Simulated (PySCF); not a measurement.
The aim was a calculation of F5OSi2 (SMILES F[Si](F)O[Si](F)(F)F), doublet, at a GFN2-xTB geometry with MP2/STO-3G (PySCF).

PySCF was given this input:
```python
from pyscf import gto, scf, mp

mol = gto.Mole()
mol.atom = '''
F 
Si 1 1.595704
F  2 1.595464 1 101.981961
O  2 1.607873 3 108.384158 1 114.787256
Si 4 1.590386 2 150.487029 3 -64.288751
F  5 113.317967 4 1.572631 2 27.556799
F  5 1.572785 6 107.964699 4 122.195043
F  5 1.571716 6 108.508154 7 118.102500
'''
mol.basis = 'sto-3g'
mol.charge = 0
mol.spin = 1
mol.verbose = 4
mol.build()

mf = scf.UHF(mol)
mf.kernel()

pt = mp.MP2(mf)
pt.kernel()
print('E(MP2) = %.10f' % pt.e_tot)
```

The log (banner, timings and long lists left out):

```
PySCF version 2.14.0

[INPUT] verbose = 4
[INPUT] num. atoms = 8
[INPUT] num. electrons = 81
[INPUT] charge = 0
[INPUT] spin (= nelec alpha-beta = 2S) = 1
[INPUT] symmetry False subgroup None
[INPUT] Mole.unit = angstrom
[INPUT] Symbol           X                Y                Z      unit          X                Y                Z       unit  Magmom
[INPUT]  1 F      0.000000000000   0.000000000000   0.000000000000 AA    0.000000000000   0.000000000000   0.000000000000 Bohr   0.0
[INPUT]  2 Si     1.595704000000   0.000000000000   0.000000000000 AA    3.015443535873   0.000000000000   0.000000000000 Bohr   0.0
[INPUT]  3 F      1.926928262456   0.000000000000   1.560703643635 AA    3.641366677725   0.000000000000   2.949302448082 Bohr   0.0
[INPUT]  4 O      2.116187814266   1.385240441854  -0.628856980138 AA    3.999015397105   2.617725051775  -1.188367463982 Bohr   0.0
[INPUT]  5 Si     2.048241465776   2.970892175143  -0.730932949110 AA    3.870615407294   5.614172556633  -1.381263089239 Bohr   0.0
[INPUT]  6 F      5.845265430911 -109.823473568108   9.465895508752 AA   11.045950789809 -207.536287092135  17.887950035292 Bohr   0.0
[INPUT]  7 F      0.572362054944   3.434243914698  -0.446788995524 AA    1.081607527938   6.489780443733  -0.844308837009 Bohr   0.0
[INPUT]  8 F      3.001647893085   3.601734075329   0.347652173163 AA    5.672292440309   6.806290975886   0.656967393888 Bohr   0.0

nuclear repulsion = 485.905337530864
number of shells = 28
number of NR pGTOs = 144
number of NR cGTOs = 48
basis = sto-3g
ecp = {}

******** <class 'pyscf.scf.uhf.UHF'> ********
method = UHF
initial guess = minao
damping factor = 0
level_shift factor = 0
DIIS = <class 'pyscf.scf.diis.CDIIS'>
diis_start_cycle = 1
diis_space = 8
diis_damp = 0
SCF conv_tol = 1e-09
SCF conv_tol_grad = None
SCF max_cycles = 50
direct_scf = True
direct_scf_tol = 1e-13
number electrons alpha = 41  beta = 40
Set gradient conv threshold to 3.16228e-05
init E= -1135.16053050991

cycle= 1 E= -1134.39442443791  delta_E= 0.766  |g|= 0.512  |ddm|= 2.72
cycle= 2 E= -1119.14554422722  delta_E= 15.2  |g|= 0.491  |ddm|=  5.4
cycle= 3 E= -1134.51780431841  delta_E= -15.4  |g|= 0.439  |ddm|= 5.43
cycle= 4 E= -1134.61420707055  delta_E= -0.0964  |g|= 0.232  |ddm|= 0.314
cycle= 5 E= -1134.65515138813  delta_E= -0.0409  |g|= 0.0919  |ddm|= 0.316

cycle= 6 E= -1132.67739625518  delta_E= 1.98  |g|= 0.222  |ddm|= 2.99
cycle= 7 E= -1132.68191799544  delta_E= -0.00452  |g|= 0.212  |ddm|= 0.0335
cycle= 8 E= -1134.48454806669  delta_E= -1.8  |g|= 0.189  |ddm|= 1.74
cycle= 9 E= -1134.48401341271  delta_E= 0.000535  |g|= 0.19  |ddm|= 0.0037
cycle= 10 E= -1134.6538734486  delta_E= -0.17  |g|=  0.1  |ddm|= 2.44
cycle= 11 E= -1134.50086554637  delta_E= 0.153  |g|= 0.153  |ddm|= 2.45
cycle= 12 E= -1135.2309175327  delta_E= -0.73  |g|= 0.0593  |ddm|= 1.75
cycle= 13 E= -1135.23339644013  delta_E= -0.00248  |g|= 0.0455  |ddm|= 0.0644
cycle= 14 E= -1135.23544782833  delta_E= -0.00205  |g|= 0.0382  |ddm|= 0.128
cycle= 15 E= -1135.23561764062  delta_E= -0.00017  |g|= 0.0375  |ddm|= 0.0379
cycle= 16 E= -1135.23574630166  delta_E= -0.000129  |g|= 0.036  |ddm|= 0.0104
cycle= 17 E= -1135.23648464735  delta_E= -0.000738  |g|= 0.0263  |ddm|= 0.0306
cycle= 18 E= -1135.23732754972  delta_E= -0.000843  |g|= 0.00671  |ddm|= 0.0649
cycle= 19 E= -1135.23738507185  delta_E= -5.75e-05  |g|= 0.00206  |ddm|= 0.0242
cycle= 20 E= -1135.23739213253  delta_E= -7.06e-06  |g|= 0.000407  |ddm|= 0.00689
cycle= 21 E= -1135.23739256892  delta_E= -4.36e-07  |g|= 0.000135  |ddm|= 0.00188
cycle= 22 E= -1135.23739261392  delta_E= -4.5e-08  |g|= 5.56e-05  |ddm|= 0.000545
cycle= 23 E= -1135.23739262229  delta_E= -8.38e-09  |g|= 2.08e-05  |ddm|= 0.00025
cycle= 24 E= -1135.23739262352  delta_E= -1.23e-09  |g|= 5.87e-06  |ddm|= 0.000106
cycle= 25 E= -1135.2373926236  delta_E= -8e-11  |g|= 2.31e-06  |ddm|= 2.47e-05
Extra cycle  E= -1135.23739262361  delta_E= -9.09e-12  |g|= 1.35e-06  |ddm|= 4.87e-06
converged SCF energy = -1135.23739262361  <S^2> = 1.7620236  2S+1 = 2.8369163

******** <class 'pyscf.mp.ump2.UMP2'> ********
nocc = (np.int64(41), np.int64(40)), nmo = (48, 48)
E(UMP2) = -1135.38570322991  E_corr = -0.148310606301721
E(SCS-UMP2) = -1135.38513030854  E_corr = -0.14773768493168
E_corr(same-spin) = -0.0348865876504456
E_corr(oppo-spin) = -0.113424018651276
E(MP2) = -1135.3857032299
```

Q: Find the mistake and give the fix.

A: Distance and angle are swapped in row 6. The run ends without an error, but with the wrong result: -1135.38570 Eh against -1135.54400 Eh for the correct input (99.3 kcal/mol). Signs: nuclear repulsion 485.91 Eh in place of 605.50 Eh; <S^2> 1.76 in place of 0.76; MP2 correlation energy -0.1483 Eh in place of -0.1647 Eh. Mend: distance first, then angle.
```diff
 Si 4 1.590386 2 150.487029 3 -64.288751
-F  5 113.317967 4 1.572631 2 27.556799
+F  5 1.572631 4 113.317967 2 27.556799
 F  5 1.572785 6 107.964699 4 122.195043
```
